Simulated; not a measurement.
Program: an electronic-structure code. Geometries: PBE0-D4/def2-TZVP. ΔE: electronic, gas phase. CCSD(T)/CBS adds triple-zeta CCSD(T) − MP2 to the extrapolated MP2 energy (def2 sets, frozen cores). Functionals use def2-TZVPP. For As, Se outer-core shells are correlated without core-valence functions, which leaves a few kJ/mol of doubt a bond. Scalar relativity is left out up to krypton. Each species was taken in one conformer, which may not be the lowest.

`NC([SiH3])[AsH2]` + `C[SeH]` → `C[Se][AsH2]` + `NC[SiH3]`  (ligand exchange at the As–C bond)

| level | ΔE (kJ/mol) |
| --- | --- |
| ωB97M-V | -60.7 |
| CCSD(T)/def2-TZVPP | -54.5 |
| SCS-MP2/def2-QZVPP | -59.0 |
| HF/CBS(def2) | -73.1 |

(1) What does CCSD(T)/CBS give? (Best estimate.)

Largest T1 diagnostic among the species: 0.011.

Results:

(1) The calculation gave: -58.6 kJ/mol. The listed levels differ from it by -2.1, 4.1, -0.4, -14.5 kJ/mol.

In def2-TZVPP, CCSD(T) changes the Hartree–Fock value by +18.2 kJ/mol (the triples alone add +1.7 kJ/mol) and MP2 changes it by +17.9 kJ/mol. The D4 term adds +5.9 kJ/mol with B3LYP and +3.2 kJ/mol with PBE0; it sums over pairs of atoms, weighted by their polarisabilities, and B3LYP, whose exchange is more repulsive, gets the larger term.

B3LYP here is the variant with VWN-RPA as its local correlation; programs differ in this.

CCSD(T)/CBS has its own doubt, a few kJ/mol and more with outer-core shells, so smaller differences from it don't rank the levels.

Wall-clock times of runs on species here (6 to 12 atoms): PBE0-D4/def2-TZVPP single point (4 runs), 1.5 to 4.1 s each; wB97M-V/def2-TZVPP single point (4 runs), 7 to 15 s each; PBE0-D4/def2-TZVP relaxation (4 runs), 9.5 to 36 s each; PBE0-D4/def2-TZVP vibrational analysis (3 runs), 43 s to 1.7 min each. They ran on 2 to 4 threads of various Arm Neoverse and Intel Xeon processors (where recorded). Some hosts were shared, so the times are rough. The program was a development build.
